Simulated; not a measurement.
Consider the redistribution: `C[Se][SiH](F)Cl` + `FB(F)Cl` → `C[Se]B(F)F` + `F[SiH](Cl)Cl`.

Isolated molecules relaxed with PBE0-D4/def2-TZVP; ΔE leaves out vibrations. CCSD(T)/CBS is the MP2 limit (def2-TZVPP, def2-QZVPP) plus CCSD(T) − MP2 in def2-TZVPP, frozen cores. Functionals use def2-TZVPP. For Se outer-core shells are correlated without core-valence functions, which leaves a few kJ/mol of doubt a bond. Scalar relativity is left out up to krypton. One conformer a species, not always the lowest.

`C[Se][SiH](F)Cl`:

```xyz
9

C     0.522    0.380    1.463
Se    0.978    1.076   -0.313
Si   -0.494   -0.208   -1.414
F    -0.305    0.091   -2.963
Cl   -0.169   -2.200   -1.093
H     1.122    0.951    2.168
H    -0.533    0.535    1.676
H     0.780   -0.675    1.525
H    -1.901    0.051   -1.049
```

`FB(F)Cl`:

Z-matrix (Å, degrees):
```
B
F 1 1.310
Cl 1 1.740 2 120.5
F 1 1.310 2 119.0 3 180.0
```

`C[Se]B(F)F`:

Cartesian coordinates in Å:
```
C -1.010 0.228 -0.807
Se 0.852 0.784 -0.619
B 1.288 -0.239 0.961
F 0.405 -1.020 1.558
F 2.500 -0.169 1.474
H -1.389 0.725 -1.697
H -1.581 0.541 0.063
H -1.066 -0.850 -0.933
```

`F[SiH](Cl)Cl`:

```xyz
5

F    -1.483   -0.211    0.617
Si   -0.014   -0.106    0.040
Cl    0.965    1.349    1.050
Cl   -0.132    0.364   -1.924
H     0.664   -1.396    0.217
```

| level | ΔE (kJ/mol) |
| --- | --- |
| PBE-D4 | -16.4 |
| revPBE-D4 | -15.4 |
| CAM-B3LYP-D4 | -20.3 |
| ωB97M-V | -19.5 |
| PBE-QIDH | -19.3 |
| BHLYP | -22.3 |
| SCS-MP2/def2-QZVPP | -20.8 |
| MP2/CBS(def2) | -19.4 |

Task: What does CCSD(T)/CBS give? (Best estimate.)

Result: the program gave: -20.0 kJ/mol. The listed levels differ from it by 3.6, 4.6, -0.3, 0.5, 0.7, -2.3, -0.8, 0.6 kJ/mol.

Largest T1 diagnostic among the species: 0.012.

The D4 term adds +3.9 kJ/mol with B3LYP and +2.3 kJ/mol with PBE0; it sums over pairs of atoms, weighted by their polarisabilities, and B3LYP, whose exchange is more repulsive, gets the larger term. Leaving LDA and LC-ωPBE aside and taking each functional with its dispersion term where it has one, the values, not all of them listed here, spread over 6.0 kJ/mol, from B2PLYP to revPBE-D4.

B3LYP here is the variant with VWN-RPA as its local correlation; programs differ in this.

CCSD(T)/CBS has its own doubt, a few kJ/mol and more with outer-core shells, so smaller differences from it don't rank the levels.

Wall times of runs on species here (4 to 9 atoms): revPBE-D4/def2-TZVPP single point (4 runs), 0.9 to 4 s each; PBE0-D4/def2-TZVPP single point (4 runs), 1.2 to 7 s each; CAM-B3LYP-D4/def2-TZVPP single point (4 runs), 1.5 to 8.5 s each; wB97M-V/def2-TZVPP single point (4 runs), 5.5 to 23 s each; PBE0-D4/def2-TZVP relaxation (4 runs), 7.5 to 99 s each; PBE0-D4/def2-TZVP vibrational analysis (4 runs), 17 s to 5.1 min each. They ran on 2 to 4 threads of Arm Neoverse V1 (where recorded). Some hosts were shared with other jobs. The program was a development build.
